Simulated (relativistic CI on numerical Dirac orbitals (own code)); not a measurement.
**Sensitivity of the levels of Hs XIV to α and to the nuclear radius**

These numbers are calculated, not measured: Dirac-Coulomb-Breit CI, separate exchange-only KLI orbitals for each configuration, derivatives by finite differences, unscaled Slater integrals, QED left out (own radial code, finite nucleus).

CI space (outside the closed core [Xe] 4f14 5d10 6p6): 5f⁹6s², 5f¹¹, 5f¹⁰6s, 5f¹⁰7s, 5f⁹7s². Levels of other configurations are missing.

With x = (α/α₀)² − 1 an excitation energy changes as ω = ω₀ + qx; K = 2q/ω₀ is the relative enhancement. Terms are leading LS components, so labels can repeat. The field-shift factor is F = δν/δ⟨r²⟩ for the transition from the lowest level.

Lowest level 5f⁹6s² ⁶H°15/2.

```csv
Level,ω₀ (cm⁻¹),q (cm⁻¹),F (GHz/fm²)
5f⁹6s² ⁴F°9/2,13449.8,-2516,1.41
5f⁹6s² ⁴G°11/2,16311.1,1400,3.41
5f⁹6s² ⁴D°3/2,24456.6,-4294,2.67
5f⁹6s² ⁶H°13/2,30128.2,32510,18
5f⁹6s² ²D°5/2,37557.6,3061,7.82
5f⁹6s² ⁶F°7/2,38406.5,13040,11.7
5f⁹6s² ⁶F°11/2,38689.5,33110,19.7
5f⁹6s² ⁶H°15/2,39376.7,23250,16.1
5f⁹6s² ⁶H°9/2,41760.5,33050,20.2
5f⁹6s² ⁴F°7/2,42233.8,29580,19
5f⁹6s² ⁴D°1/2,48911.3,30250,20.5
5f⁹6s² ⁶F°5/2,49740.2,32760,21.5
5f⁹6s² ⁴K°17/2,50779.7,25640,19
```

At this charge energies of transitions that change n are usually good to better than 1 %, and those within a shell (Δn = 0) to a few per cent. Terms inside the open d or f shell come out 10 to 20 % too wide with unscaled integrals. Levels and lines within the n = 5 or 6 shells can be off by up to 10 % or somewhat more, and those that change n by about 2 %, since core polarisation is missing.

Q: Which transition from the lowest level has the largest |K|?

A: 5f⁹6s² ⁶H°13/2 at 30128.2 cm⁻¹, K = 2.16.
